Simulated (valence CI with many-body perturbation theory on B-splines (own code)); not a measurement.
# Fl107+: electric-dipole lines

Computed by configuration interaction combined with many-body perturbation theory (CI+MBPT): five valence electrons over a frozen Dirac-Fock core [He], a basis of 11 s, 11 p, 10 d, 8 f, 5 g, 2 h functions for each j, with the one-electron correlation potential Σ1, the two-electron term Σ2, the three-electron term Σ3, Breit, model QED; selected CI, second order for the rest, scaled by the run's own slope (own B-spline code, finite nucleus).

The last digits are not significant, and no measured levels were compared; by estimate large intervals hold to a few tenths of a per cent, small ones and those within an open d or f shell to about a per cent. Among the levels kept, up to 5100 cm⁻¹ of a level comes from second order outside the variational space, and about a tenth of that is noise between levels of different J, which matters for small intervals. The start configuration was taken from a lighter ion of the sequence.

Lines 201 to 250 of 600 in falling wavelength, among levels below 2852.4 Ry, chosen from the strongest by gf and those to the six lowest levels. Wavelengths and rates use the calculated energies. Electric multipoles are in the length gauge, E1 and E2 with the static RPA response of the core. Weak lines are less certain than strong ones. Lines between different terms over intervals too small for the method are left out, as are lines whose strength nearly cancels. The highest levels of a list are the least certain.

Levels are named by their leading jj configuration (3d3/2^4 stands for four electrons in 3d with j = 3/2), which in mixed levels can hold well under half, so a name can repeat and another be missing. Letters in brackets count levels of one name in rising energy.

| λ vac (Å) | Upper | Lower | A (s⁻¹) | log gf | Branch % |
| --- | --- | --- | --- | --- | --- |
| 3.557 | (2s^2 2p1/2^2 5d3/2) J=3/2 | (2s^2 2p1/2^2 4f5/2) J=5/2 | 1.34e+13 | -0.99 | 1.9 |
| 3.535 | (2s^2 2p1/2^2 5d5/2) J=5/2 | (2s^2 2p1/2^2 4f7/2) J=7/2 | 9.47e+12 | -0.97 | 0.6 |
| 3.454 | (2s^2 2p1/2^2 5g7/2) J=7/2 | (2s^2 2p1/2^2 4f7/2) J=7/2 | 2.01e+13 | -0.54 | 3.3 |
| 3.430 | (2s 2p1/2^2 2p3/2 3p3/2) J=3/2 [a] | (2s 2p1/2^2 2p3/2 3s) J=3/2 [b] | 3.02e+12 | -1.67 | 0.3 |
| 3.415 | (2s^2 2p1/2^2 5g9/2) J=9/2 | (2s^2 2p1/2^2 4f7/2) J=7/2 | 5.77e+14 | 1.00 | 96.7 |
| 3.402 | (2s 2p1/2^2 2p3/2 3p3/2) J=3/2 [a] | (2s 2p1/2^2 2p3/2 3s) J=1/2 | 2.14e+12 | -1.83 | 0.2 |
| 3.400 | (2s 2p1/2^2 2p3/2 3p3/2) J=5/2 [a] | (2s 2p1/2^2 2p3/2 3s) J=3/2 [b] | 1.10e+13 | -0.94 | 1.3 |
| 3.386 | (2s 2p1/2^2 2p3/2 3p3/2) J=1/2 [a] | (2s 2p1/2^2 2p3/2 3s) J=3/2 [b] | 2.12e+13 | -1.14 | 1.3 |
| 3.375 | (2s^2 2p1/2^2 5f5/2) J=5/2 | (2s^2 2p1/2^2 4d5/2) J=5/2 | 2.40e+13 | -0.61 | 2.3 |
| 3.365 | (2s^2 2p1/2^2 5g7/2) J=7/2 | (2s^2 2p1/2 2p3/2 3p1/2) J=5/2 | 7.86e+12 | -0.97 | 1.3 |
| 3.364 | (2s^2 2p1/2 2p3/2 3d3/2) J=3/2 [a] | (2s^2 2p1/2 2p3/2 3p1/2) J=3/2 [b] | 1.43e+13 | -1.01 | 0.3 |
| 3.359 | (2s 2p1/2^2 2p3/2 3p3/2) J=1/2 [a] | (2s 2p1/2^2 2p3/2 3s) J=1/2 | 1.47e+13 | -1.30 | 0.9 |
| 3.347 | (2s^2 2p1/2 2p3/2 3d3/2) J=1/2 [a] | (2s^2 2p1/2 2p3/2 3p1/2) J=3/2 [b] | 8.75e+12 | -1.53 | 0.3 |
| 3.340 | (2s^2 2p1/2 2p3/2 3d3/2) J=5/2 [b] | (2s^2 2p1/2 2p3/2 3p1/2) J=3/2 [b] | 7.90e+13 | -0.10 | 0.6 |
| 3.336 | (2s^2 2p1/2 2p3/2 3d3/2) J=3/2 [b] | (2s^2 2p1/2 2p3/2 3p1/2) J=3/2 [b] | 6.85e+13 | -0.34 | 0.5 |
| 3.327 | (2s^2 2p1/2^2 5g7/2) J=7/2 | (2s^2 2p1/2^2 4f5/2) J=5/2 | 5.69e+14 | 0.88 | 92.0 |
| 3.316 | (2s^2 2p1/2 2p3/2 3d3/2) J=1/2 [b] | (2s^2 2p1/2 2p3/2 3p1/2) J=3/2 [b] | 7.86e+13 | -0.59 | 0.6 |
| 3.311 | (2s^2 2p1/2^2 5f7/2) J=7/2 | (2s^2 2p1/2^2 4d5/2) J=5/2 | 3.50e+14 | 0.66 | 34.5 |
| 3.290 | (2s 2p1/2^2 2p3/2 3p3/2) J=3/2 [a] | (2s 2p1/2^2 2p3/2 3s) J=3/2 [a] | 1.35e+14 | -0.06 | 14.1 |
| 3.281 | (2s 2p1/2^2 2p3/2 3p3/2) J=5/2 [b] | (2s 2p1/2^2 2p3/2 3s) J=3/2 [b] | 1.60e+14 | 0.19 | 6.6 |
| 3.276 | (2s 2p1/2^2 2p3/2 3d3/2) J=5/2 [a] | (2s 2p1/2^2 2p3/2 3p1/2) J=3/2 [a] | 6.33e+13 | -0.21 | 5.0 |
| 3.276 | (2s^2 2p1/2^2 5p3/2) J=3/2 | (2s^2 2p1/2^2 4d3/2) J=3/2 | 3.15e+12 | -1.69 | 1.7 |
| 3.272 | (2s^2 2p1/2 2p3/2 3p3/2) J=1/2 [a] | (2s^2 2p1/2 2p3/2 3s) J=3/2 [b] | 4.75e+13 | -0.82 | 21.5 |
| 3.272 | (2s^2 2p1/2^2 3d3/2) J=3/2 | (2s^2 2p1/2^2 3p1/2) J=1/2 | 1.36e+14 | -0.06 | 8.3 |
| 3.271 | (2s^2 2p1/2^2 7s) J=1/2 | (2s^2 2p1/2^2 5p1/2) J=1/2 | 1.10e+13 | -1.45 | 2.8 |
| 3.271 | (2s^2 2p1/2 2p3/2 3p3/2) J=3/2 [a] | (2s^2 2p1/2 2p3/2 3s) J=3/2 [b] | 1.14e+14 | -0.14 | 51.2 |
| 3.268 | (2s 2p1/2^2 2p3/2 3d3/2) J=3/2 [b] | (2s 2p1/2^2 2p3/2 3p1/2) J=3/2 [b] | 5.97e+13 | -0.42 | 1.8 |
| 3.268 | (2s 2p1/2^2 2p3/2 3d3/2) J=5/2 [a] | (2s 2p1/2^2 2p3/2 3p1/2) J=5/2 | 7.27e+13 | -0.16 | 5.7 |
| 3.267 | (2s 2p1/2^2 2p3/2 3d3/2) J=3/2 [b] | (2s 2p1/2^2 2p3/2 3p1/2) J=1/2 | 7.57e+13 | -0.31 | 2.3 |
| 3.266 | (2s^2 2p1/2 2p3/2 3p3/2) J=1/2 [a] | (2s^2 2p1/2 2p3/2 3s) J=1/2 | 1.10e+14 | -0.45 | 49.6 |
| 3.265 | (2s^2 2p1/2 2p3/2 3p3/2) J=3/2 [a] | (2s^2 2p1/2 2p3/2 3s) J=1/2 | 3.39e+13 | -0.66 | 15.3 |
| 3.265 | (2s 2p1/2^2 2p3/2 3d3/2) J=5/2 [b] | (2s 2p1/2^2 2p3/2 3p1/2) J=3/2 [b] | 1.37e+14 | 0.12 | 5.7 |
| 3.264 | (2s 2p1/2^2 2p3/2 3d3/2) J=3/2 [a] | (2s 2p1/2^2 2p3/2 3p1/2) J=3/2 [a] | 1.09e+14 | -0.16 | 4.8 |
| 3.262 | (2s 2p1/2^2 2p3/2 3p3/2) J=5/2 [a] | (2s 2p1/2^2 2p3/2 3s) J=3/2 [a] | 7.26e+13 | -0.16 | 8.4 |
| 3.261 | (2s 2p1/2^2 2p3/2 3d3/2) J=7/2 | (2s 2p1/2^2 2p3/2 3p1/2) J=5/2 | 1.37e+14 | 0.24 | 18.0 |
| 3.260 | (2s^2 2p1/2 2p3/2 3p3/2) J=5/2 [a] | (2s^2 2p1/2 2p3/2 3s) J=5/2 | 8.68e+12 | -1.08 | 3.9 |
| 3.258 | (2s^2 2p1/2 2p3/2 3p3/2) J=7/2 | (2s^2 2p1/2 2p3/2 3s) J=5/2 | 1.85e+14 | 0.37 | 81.4 |
| 3.256 | (2s^2 2p1/2 2p3/2 3p3/2) J=3/2 [a] | (2s^2 2p1/2 2p3/2 3s) J=5/2 | 2.50e+13 | -0.80 | 11.3 |
| 3.256 | (2s 2p1/2^2 2p3/2 3d3/2) J=3/2 [a] | (2s 2p1/2^2 2p3/2 3p1/2) J=5/2 | 2.82e+13 | -0.75 | 1.2 |
| 3.255 | (2s^2 2p1/2 2p3/2 3d3/2) J=5/2 [a] | (2s^2 2p1/2 2p3/2 3p1/2) J=5/2 | 3.92e+13 | -0.43 | 3.4 |
| 3.255 | (2s 2p1/2^2 2p3/2 3p3/2) J=7/2 | (2s 2p1/2^2 2p3/2 3s) J=5/2 | 1.86e+14 | 0.37 | 90.7 |
| 3.254 | (2s^2 2p1/2 2p3/2 3p3/2) J=5/2 [a] | (2s^2 2p1/2 2p3/2 3s) J=3/2 [a] | 1.78e+14 | 0.23 | 80.5 |
| 3.252 | (2s^2 2p1/2 2p3/2 3d3/2) J=5/2 [a] | (2s^2 2p1/2 2p3/2 3p1/2) J=3/2 [a] | 9.73e+13 | -0.03 | 8.4 |
| 3.251 | (2s 2p1/2^2 2p3/2 3p3/2) J=3/2 [b] | (2s 2p1/2^2 2p3/2 3s) J=3/2 [b] | 8.27e+13 | -0.28 | 3.6 |
| 3.251 | (2s^2 2p1/2 2p3/2 3p3/2) J=1/2 [a] | (2s^2 2p1/2 2p3/2 3s) J=3/2 [a] | 2.68e+13 | -1.07 | 12.1 |
| 3.250 | (2s^2 2p1/2 2p3/2 3p3/2) J=3/2 [a] | (2s^2 2p1/2 2p3/2 3s) J=3/2 [a] | 1.06e+13 | -1.17 | 4.8 |
| 3.250 | (2s 2p1/2^2 2p3/2 3p3/2) J=1/2 [a] | (2s 2p1/2^2 2p3/2 3s) J=3/2 [a] | 1.42e+14 | -0.35 | 9.0 |
| 3.249 | (2s 2p1/2^2 2p3/2 3d3/2) J=1/2 [a] | (2s 2p1/2^2 2p3/2 3p1/2) J=3/2 [a] | 1.39e+14 | -0.36 | 11.7 |
| 3.248 | (2s 2p1/2^2 2p3/2 3d3/2) J=1/2 [b] | (2s 2p1/2^2 2p3/2 3p1/2) J=3/2 [b] | 1.54e+13 | -1.31 | 0.5 |
| 3.247 | (2s 2p1/2^2 2p3/2 3d3/2) J=1/2 [b] | (2s 2p1/2^2 2p3/2 3p1/2) J=1/2 | 1.23e+14 | -0.41 | 3.6 |

(1) How does gf follow from A for the line at 3.281 Å?

Answers

(1) gf = 1.4992 × (2J+1)_upper × A / σ², with σ = 30480479 cm⁻¹ and 2J+1 = 6: gf = 1.55.

Timing: a run of the calculation behind this needed 74 s of wall time on one thread of Arm Neoverse V1. The host was shared, so the time is rough.
